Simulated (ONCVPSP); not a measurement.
## Plane-wave convergence, ONCV potential for No

No (Z = 102), optimised norm-conserving Vanderbilt (ONCV), made with ONCVPSP 4.0.1 (PBE, scalar-relativistic). Core [Rn], reference 5f14 6d0.5 7s1.5. Waves: 7s: rc 2.95 bohr, ncon 4, nbas 8, qcut 2.3 1/bohr, 2 projectors, debl 3.1 Ha; p scattering state at 0.02 Ha: rc 3.65 bohr, ncon 4, nbas 7, qcut 1.9 1/bohr, 2 projectors, debl 3.6 Ha; 6d: rc 4.00 bohr, ncon 4, nbas 9, qcut 4.6 1/bohr, 1 projector; 5f: rc 0.90 bohr, ncon 4, nbas 7, qcut 12.2 1/bohr, local. Local part: the f channel. Core correction: Teter function, fcfact 5, rcfact 1.65.

In the p channel the program set the typed energies aside and used 0.050, 3.650 Ha.

For each optimised wave give the share of its norm inside rc, the residual kinetic energy above qcut (Ha) and the cutoffs (Ha) for errors of 10, 1, 0.1 and 0.01 mHa per electron.

```
         wave  norm inside rc  residual KE  10 mHa  1 mHa  0.1 mHa  0.01 mHa
           7s           0.306      5.7e-04     1.4    2.5      8.2      18.1
s projector 2           0.168      4.2e-01    18.7   25.8     30.3      39.4
p projector 1           0.341      1.9e-04     0.6    1.4      1.9       6.5
p projector 2           0.176      1.1e+00    10.3   14.7     17.3      23.1
           6d           0.491      1.5e-07     3.5    5.0      6.4       7.5
           5f           0.451      1.3e-02    76.5  211.2    251.9     335.1
```

The occupied waves need 211 Ha and 252 Ha for 1 and 0.1 mHa. Note: ghosts flagged at negative energy: s at -578.3 eV, s at -97.2 eV, p at -366.4 eV, d at -74.3 eV (a further GHOST(-) flag falls on a real empty level of the atom); GHOST(+) flagged for p at 26.2 eV. A true bound ghost makes a file unfit for plane-wave use. 3 of 4 tests not solved or not reliable.

Run time: the ONCVPSP run behind this took 5.4 s (wall time) on one thread (processor not recorded).
